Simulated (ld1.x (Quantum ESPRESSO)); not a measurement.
# Pseudopotential generation for Cf: PAW, PBE, scalar-relativistic.

ld1.x (Quantum ESPRESSO) 7.5 input, shortened:

```
&input
   title='Cf', zed=98., rel=1, dft='PBE', iswitch=3,
   config='[Rn] 5f9 6d1 7s2 7p0'
 /
 &inputp
   pseudotype=3, lpaw=.true., tm=.true., lloc=-1, rcloc=1.20,
   nlcc=.true., new_core_ps=.true., rcore=1.45,
   which_augfun='BESSEL', rmatch_augfun=1.25
 /
8
6S  1  0   2.00   0.00  1.65  1.80  0.0
7S  2  0   2.00   0.00  1.65  1.80  0.0
6P  2  1   6.00   0.00  2.30  2.65  0.0
7P  3  1   0.00   0.00  2.30  2.65  0.0
6D  3  2   1.00   0.00  2.05  2.65  0.0
6D  3  2   0.00   5.10  2.05  2.65  0.0
5F  4  3   9.00   0.00  1.50  1.60  0.0
5F  4  3   0.00   0.45  1.50  1.60  0.0
 &test
   configts(1)='5f9 6s2 6p6 6d1 7s2 7p0'
 /
```

All-electron outer shells of the reference configuration (PBE, scalar-relativistic, ld1.x):

| shell | level (eV) | outermost node (bohr) | outermost maximum (bohr) |
| --- | --- | --- | --- |
| 5p | -267.64 | 0.37 | 0.63 |
| 5d | -131.68 | 0.39 | 0.71 |
| 6s | -60.13 | 0.69 | 1.18 |
| 6p | -27.11 | 0.79 | 1.42 |
| 5f | -8.32 | 0.38 | 0.86 |
| 7s | -4.69 | 1.54 | 3.13 |
| 6d | -1.81 | 0.94 | 2.20 |
| 7p | -1.10 | 2.00 | 4.72 |

Calculated quality:

```
Ghost test                                : ghost state, extra bound levels that the all-electron valence spectrum of the same l lacks: s at -361.7 eV (p not tested); a true bound ghost makes a file unfit for plane-wave use (spherical-Bessel basis up to 400 Ry, 20 bohr box)
Largest excitation error                  : -213 meV (all-electron minus pseudo) for 5f10 6s2 6p6 6d1 7s0 7p0, out of 7 test configurations
Lowest eigenvalue of the overlap operator : -0.39 (p channel); it is negative, so in a basis up to 400 Ry S is not positive definite and the file is unfit for use
```

Note: ghost state, extra bound levels that the all-electron valence spectrum of the same l lacks: s at -361.7 eV (p not tested). A true bound ghost makes a file unfit for plane-wave use. Its overlap operator is not positive definite in a basis up to 400 Ry (lowest eigenvalue p -0.39), so the file is unfit for use: the generalised eigenproblem breaks down once the basis is large enough, and its test numbers describe a broken file.

Generation and tests took about 3.3 s on one core of a shared server CPU.
